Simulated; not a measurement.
Problem. All-electron atom: U25+ in [Kr] 4d10 4f14 5s2 5p5. Method: scalar-relativistic Kohn-Sham, PBE, spin-unpolarised, spherical densities, point nucleus; computed with a radial shooting solver on a logarithmic mesh with Libxc functionals. Some entries of the table are withheld. Estimate them.

orbital,occ.,eigenvalue (eV),<r> (bohr)
1s,2,-116749.8,(1)
2s,2,-22345.05,0.05726
2p,6,-18658.53,0.05339
3s,2,-6103.077,0.1476
3p,6,-5079.691,0.1519
3d,10,(2),0.1381
4s,2,-2001.866,0.3186
4p,6,-1665.575,0.3425
4d,10,-1329.234,0.3537
4f,14,-973.8667,0.3458
5s,2,(3),0.6293
5p,5,-753.7407,0.6865

Solution. 
(1) 1s <r> (bohr): 0.01363
(2) 3d eigenvalue (eV): -4197.518
(3) 5s eigenvalue (eV): -870.4640

Run time: the calculation behind this took 0.15 s (wall time) on one thread (processor not recorded).
